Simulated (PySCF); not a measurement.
Cu(CNMe)(N(SiH3)2), C2H9CuN2Si2 (singlet state).
Structure used (PBE0-D3(BJ)/def2-SVP), in Å, numbered top down from 1:
```xyz
16
C2H9CuN2Si2 angstrom
Cu     0.0131   -0.0026    0.0613
C      0.0101   -0.0098    1.8850
N      0.0025   -0.0105    3.0502
C     -0.0088   -0.0106    4.4561
H      0.4654   -0.9281    4.8329
H     -1.0447    0.0341    4.8223
H      0.5432    0.8621    4.8335
N      0.0151    0.0013   -1.7865
Si     0.0193    1.5304   -2.5731
Si    -0.0192   -1.5242   -2.5801
H      1.2145    1.7506   -3.4606
H      0.0352    2.6342   -1.5525
H     -1.1872    1.7671   -3.4408
H     -1.2265   -1.7216   -3.4565
H     -0.0416   -2.6323   -1.5645
H      1.1753   -1.7741   -3.4604
```

Method used: PBE0-D3(BJ)/def2-SVP geometry optimisation, gas phase in PySCF 2.14.0.

Which atoms are bound to Cu1, and at what distances?

2 atoms: C2 1.824 Å, N8 1.848 Å. The nearest atom not counted as bound is N3, at 2.99 Å.

What is the shape at Cu1?

Linear: angle 179.9°.

What are the other bond lengths?

C2–N3 1.165 Å; N3–C4 1.406 Å; C4–H5, C4–H6, C4–H7 1.100 Å; N8–Si9, N8–Si10 1.720 Å; Si9–H11 and 5 like bonds 1.504 Å.

Give some angles away from the centre.

Cu1–C2–N3 179.7°, C2–N3–C4 179.9°, Cu1–N8–Si9 117.3°, Si9–N8–Si10 125.3°.

What are the rotational constants (commonest isotopes, rigid rotor)?

A = 3045, B = 534.7, C = 461.0 MHz: a near-prolate asymmetric top.

Charge 0, singlet. Whether it is a minimum is left open (no frequencies).

The run took 4.7 min wall on one thread of an AMD EPYC (shared host), and the process peaked at 0.73 GiB of memory. These figures are those of the optimisation.
